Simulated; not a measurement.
**Question.** Predict a relaxed structure of the cluster C8S⁺ (the lowest doublet isomer of a short search), charge 1, doublet, at PBE0-D4/def2-SVP.

**Answer.** 
```xyz
9

S     3.928   -3.282    1.624
C    -3.797    3.186   -1.568
C     0.929   -0.781    0.383
C    -2.834    2.374   -1.171
C    -1.904    1.592   -0.787
C    -0.951    0.792   -0.394
C    -0.030    0.020   -0.013
C     1.850   -1.550    0.764
C     2.810   -2.350    1.161
```
Point group C∞v (tolerance 0.1 Å). This is one stationary point.

The structure comes from a short search, and lower isomers may exist.

The PBE0-D4/def2-SVP relaxation behind this (9 atoms in its input) took 62 s of wall time on 4 threads of Arm Neoverse V2. The host was shared, and the program was a development build.
